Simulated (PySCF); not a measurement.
## Unknown compound

Molecular formula: C3H11FO2Si2. Simulated spectra:

1H NMR (600 MHz, computed): δ 5.14 (s, 2H), 4.97 (m, 2H), 4.44 (sept, 1H), 1.30 (d, 6H).

13C{1H} NMR (computed): δ 68.8, 28.3 (2C).

PySCF 2.14 calculation with GFN2-xTB structure and GIAO PBE0/pcSseg-1 shieldings; no solvent model, averaged over atoms made equivalent by symmetry, fast rotation or ring inversion, relativity neglected, single conformer.

Chemical shifts δ = σref − σ; TMS for 1H, 13C, all at this level.

What is the structure?

Answers


1. Rings plus π bonds: 0.
2. 2 carbon signals for 3 carbons: some carbons are equivalent by symmetry or fast rotation.
3. Carbon types of the structure: 1 × CH, 2 × CH3, leaving 4 H on heteroatoms.
4. δC 68.8: sp3 CH bonded to O; the inductive effect lowers its shielding.
5. δC 28.3: methyl carbon; saturated and bonded to C and H only.
6. δH 5.14: hydrogen on a silicon bonded to 2 O.
7. δH 4.97: hydrogen on a silicon bonded to F, O.
8. δH 4.44: hydrogen on an sp3 CH bonded to O; its carbon carries O, which withdraws density.
9. δH 1.30: hydrogen on a methyl carbon.

Structure: SMILES F[SiH2]O[SiH2]OC(C)C.

This is the structure that produced the data.

Splittings by 19F in the carbon and heteronuclear signals aren't shown, as no couplings were computed. Shifts are as computed. Against solution values, carbons near 30 ppm lie about +3 ppm off and those near 130 ppm about +5 ppm. Of 1211 compounds with measured shifts, 218 miss one by over three times the rms of a fit or turn the order of signals round; such compounds aren't used in these exercises. No couplings were computed; multiplicities are counted from neighbouring protons, with m where these are inequivalent, close in shift, in a saturated or five-membered ring or joined by F or P, and br s for small geminal =CH2 splittings.

The PBE0/pcSseg-1 NMR shielding run behind this (19 atoms in its input) took 40 s on one thread of Arm Neoverse V1, with a peak memory of 0.92 GiB. The host was shared, so the time is rough.
